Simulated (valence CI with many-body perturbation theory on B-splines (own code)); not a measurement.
**Ladder of approximations for Og⁶⁸⁺**

Computed by configuration interaction combined with many-body perturbation theory (CI+MBPT): four valence electrons over a frozen Dirac-Fock core [Kr] 4d10, radial functions for each j: 8 s, 8 p, 9 d, 9 f, 6 g, 3 h, 2 i, with the one-electron correlation potential Σ1, the two-electron term Σ2, the three-electron term Σ3, Breit, model QED; selected CI, second order for the rest (own B-spline code, finite nucleus).

No measured spectrum was set against this ion. As an estimate, large intervals hold to a few tenths of a per cent, small ones and those within an open d or f shell to about a per cent. Only levels of the ground parity were solved; by the run's estimate the other parity begins above the list, which can be wrong where configurations are misplaced. The start configuration was taken from a lighter ion of the sequence.

Each rung adds one term. CI alone is the Dirac-Coulomb CI over the frozen core; QED comes last and gives the full result, which names the levels. Energies are above (4f5/2^4) J=4 on the same rung, in eV.

Levels are named by their leading jj configuration (3d3/2^4 stands for four electrons in 3d with j = 3/2), which in mixed levels can hold well under half, so a name can repeat and another be missing. Letters in brackets count levels of one name in rising energy.

```
                  Level  CI alone
          (4f5/2^4) J=2      7.71
          (4f5/2^4) J=0     25.80
(4f5/2^3 4f7/2) J=5 [a]     53.63
(4f5/2^3 4f7/2) J=4 [a]     57.77
(4f5/2^3 4f7/2) J=1 [a]     59.61
(4f5/2^3 4f7/2) J=6 [a]     62.06
    (4f5/2^3 4f7/2) J=7     63.17
    (4f5/2^3 4f7/2) J=8     64.04
(4f5/2^3 4f7/2) J=3 [a]     62.19
(4f5/2^3 4f7/2) J=2 [a]     62.72
(4f5/2^3 4f7/2) J=3 [b]     63.86
(4f5/2^3 4f7/2) J=2 [b]     66.34
(4f5/2^3 4f7/2) J=5 [b]     70.01
(4f5/2^3 4f7/2) J=4 [b]     74.62
(4f5/2^3 4f7/2) J=1 [b]     77.79
(4f5/2^3 4f7/2) J=6 [b]     83.51
```

(1) What do these energies become with core correlation, Breit and QED?

(2) How does the ionisation energy move along the ladder, and which term matters most?

Results:

(1) (4f5/2^4) J=2 7.89 (+0.181); (4f5/2^4) J=0 26.10 (+0.296); (4f5/2^3 4f7/2) J=5 [a] 53.09 (-0.535); (4f5/2^3 4f7/2) J=4 [a] 57.32 (-0.449); (4f5/2^3 4f7/2) J=1 [a] 59.65 (+0.040); (4f5/2^3 4f7/2) J=6 [a] 60.53 (-1.538); (4f5/2^3 4f7/2) J=7 61.13 (-2.042); (4f5/2^3 4f7/2) J=8 61.53 (-2.508); (4f5/2^3 4f7/2) J=3 [a] 61.70 (-0.495); (4f5/2^3 4f7/2) J=2 [a] 62.33 (-0.390); (4f5/2^3 4f7/2) J=3 [b] 63.53 (-0.333); (4f5/2^3 4f7/2) J=2 [b] 65.78 (-0.559); (4f5/2^3 4f7/2) J=5 [b] 68.59 (-1.426); (4f5/2^3 4f7/2) J=4 [b] 73.40 (-1.220); (4f5/2^3 4f7/2) J=1 [b] 77.66 (-0.132); (4f5/2^3 4f7/2) J=6 [b] 81.55 (-1.961).

(2) CI alone 4787.6, + Σ1 4791.7, + Σ2 4803.8, + Σ3 4803.9, + Breit 4800.3, + QED 4800.8 eV. The largest step is Σ2, 12.2 eV.

The run behind this needed 4.3 min on one thread of Arm Neoverse V1. The host was shared with other jobs.
